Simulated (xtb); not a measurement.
Intended: H2ISi, charge +1, singlet, at a GFN2-xTB geometry (a state made from the parent by changing its charge), GFN2-xTB with ALPB(water) in xtb.

The xtb input:
```
$ xtb mol.xyz --gfn 2 --chrg 1 --uhf 0 --alpb water --json

# file mol.xyz
4

Si   -1,82000623    0.04632075   -0.02382735
I     0.57599065   -0.01465946    0.00754081
H    -2.49146625    1.33625566   -0.02296859
H    -2.55595083   -1.20779449   -0.04311171
```

The log (banner, timings and long lists left out):

```
   ID    Z sym.   atoms
    1   14 Si     1
    2   53 I      2
    3    1 H      3, 4

           -------------------------------------------------
          |                Calculation Setup                |
           -------------------------------------------------

molecular fragmentation (1/2 indicates fragments):
1122
# atoms in fragment 1/2:     2     2
 fragment masses (1/2) :      154.99        2.02
CMA distance (Bohr)    :   5.320
constraining FC (au)   :  0.0500

           -------------------------------------------------
          |                 G F N 2 - x T B                 |
           -------------------------------------------------

      * Solvation model:               ALPB
        Solvent                        water
        Parameter file                 internal GFN2-xTB/ALPB
        Dielectric constant                8.0200E+01
        Reference state                gsolv [1 M gas/solution]
        Free energy shift                  1.0808E-03 Eh       6.7819E-01 kcal/mol
        Temperature                        2.9815E+02 K
        Density                            1.0000E+00 kg/L
        Solvent mass                       1.8000E+01 g/mol
        Interaction kernel             P16
        Born radius scaling (c1)           1.4744E+00
        Born radii integrator          GBOBC
        Born offset                        0.0000E+00 a0       0.0000E+00 AA
        H-bond correction              true
        Ion screening                  false
        Surface tension                    1.0000E-05 Eh       1.5569E+01 dyn/cm
        Grid points                               230 per atom

          ...................................................
          :                      SETUP                      :
          :.................................................:
          :  # basis functions                  22          :
          :  # atomic orbitals                  20          :
          :  # shells                            8          :
          :  # electrons                        12          :
          :  max. iterations                   250          :
          :  Hamiltonian                  GFN2-xTB          :
          :  restarted?                      false          :
          :  GBSA solvation                   true          :
          :  PC potential                    false          :
          :  electronic temp.          300.0000000     K    :
[...]
         :: total energy              -3.224284795092 Eh    ::
[...]
        17                         -0.0021683              -0.0590
       ...                                ...                  ...
        20                          9.4423250             256.9387
      -------------------------------------------------------------
                  HL-Gap            0.1174398 Eh            3.1957 eV
             Fermi-level           -0.3877924 Eh          -10.5524 eV

     #   Z          covCN         q      C6AA      α(0)
     1  14 Si       1.170     0.364   220.286    32.184
     2  53 I        0.873     0.538   334.873    31.590
     3   1 H        0.166     0.056     5.520     4.290
     4   1 H        0.131     0.042     5.995     4.473

 Mol. C6AA /au·bohr⁶  :       1423.029487
 Mol. C8AA /au·bohr⁸  :      99655.288825
 Mol. α(0) /au        :         72.538374

Wiberg/Mayer (AO) data.
largest (>0.10) Wiberg bond orders for each atom

 ---------------------------------------------------------------------------
     #   Z sym  total        # sym  WBO       # sym  WBO       # sym  WBO
 ---------------------------------------------------------------------------
     1  14 Si   4.014 --     2 I    2.328     4 H    0.844     3 H    0.842
     2  53 I    2.529 --     1 Si   2.328     3 H    0.101     4 H    0.101
     3   1 H    0.997 --     1 Si   0.842     2 I    0.101
     4   1 H    0.998 --     1 Si   0.844     2 I    0.101
 ---------------------------------------------------------------------------

Topologies differ in total number of bonds
Writing topology from bond orders to xtbtopo.mol

molecular dipole:
                 x           y           z       tot (Debye)
 q only:       -0.570       0.063      -0.015
   full:       -0.992       0.105      -0.042       2.538
molecular quadrupole (traceless):
                xx          xy          yy          xz          yz          zz
 q only:        3.874      -0.426      -1.502       0.101      -0.000      -2.372
  q+dip:        1.039      -0.269       0.724       0.023       0.014      -1.763
   full:       -4.165      -0.143       0.945      -0.085      -0.021       3.220

           -------------------------------------------------
          | TOTAL ENERGY               -3.224284795092 Eh   |
          | GRADIENT NORM              13.397247817277 Eh/α |
          | HOMO-LUMO GAP               3.195700541607 eV   |
           -------------------------------------------------

normal termination of xtb
```

Question: Find the mistake and give the fix.

Answer: A coordinate of atom 1 has a decimal comma. The run ends without an error, but with the wrong result: -3.22428 Eh against -6.20701 Eh for the correct input (2.98 Eh). Signs: gradient norm 13.397 Eh/bohr in place of 0.009 Eh/bohr. Mend: use a decimal point.
```diff
-Si   -1,82000623    0.04632075   -0.02382735
+Si    -1.82000623     0.04632075    -0.02382735
```
